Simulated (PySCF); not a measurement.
Geometry:
```
atom   x (Å)   y (Å)   z (Å)
  B1   0.127   0.287  -1.466
  N2   0.158   0.286   0.171
  C3   0.958  -0.817   0.742
  C4  -1.186   0.339   0.782
  H5   0.639   1.167   0.379
  H6   1.966  -0.781   0.316
  H7   0.483  -1.764   0.457
  H8   0.994  -0.725   1.836
  H9  -1.097   0.410   1.875
 H10  -1.724   1.204   0.380
 H11  -1.722  -0.576   0.504
Cl12   1.880   0.364  -2.003
Cl13  -0.775   1.812  -1.947
Cl14  -0.720  -1.251  -1.984
```

Geometry: PBE0-D3(BJ)/def2-SVP; GIAO shifts from PySCF 2.14, gas phase, non-relativistic, averaged over equivalent atoms.

At wB97X-D/pcSseg-1 (175 basis functions, 30 s wall time on 1 thread of an Arm Neoverse V1, shared host):
```
              atoms  δ (ppm)
                 B1      7.5
                 N2     77.1
              C3/C4     39.1
H6/H7/H8/H9/H10/H11     2.78
                 H5     2.38
     Cl12/Cl13/Cl14     89.6
```

Chemical shifts δ = σref − σ; ¹¹B (σ = 101.61 ppm) against BF3·OEt2; ¹⁵N (σ = 263.98 ppm) against NH3; ¹³C (σ = 184.54 ppm), ¹H (σ = 31.38 ppm) against TMS; HCl for ³⁵Cl (σ = 939.37 ppm), all at this level.

What do these become at PBE0/pcSseg-1?

Answers


```
              atoms  δ at PBE0/pcSseg-1  change
                 B1                 8.5    +1.0
                 N2                80.7    +3.6
              C3/C4                38.5    -0.6
H6/H7/H8/H9/H10/H11                2.77   -0.01
                 H5                2.49   +0.11
     Cl12/Cl13/Cl14                98.4    +8.8
```

δ = σ(ref) − σ, references computed at the same level: ¹¹B (100.73 ppm) vs BF3·OEt2; NH3 for ¹⁵N (265.67 ppm); ¹³C (184.41 ppm) and ¹H (31.27 ppm) vs TMS; ³⁵Cl (943.27 ppm) against HCl.

The largest change is at Cl12/Cl13/Cl14 (chlorine bonded to B). Cost: 175 basis functions, 29 s wall time on 1 thread of an Arm Neoverse V1, shared host.

The averaged H atoms aren't alike in the static structure (σ from 28 to 29 ppm); the average presumes fast exchange among these sites. Experimental scales use liquid or dissolved standards, which lie at an offset from isolated NH3 (liquid NH3: subtract about 20 ppm).
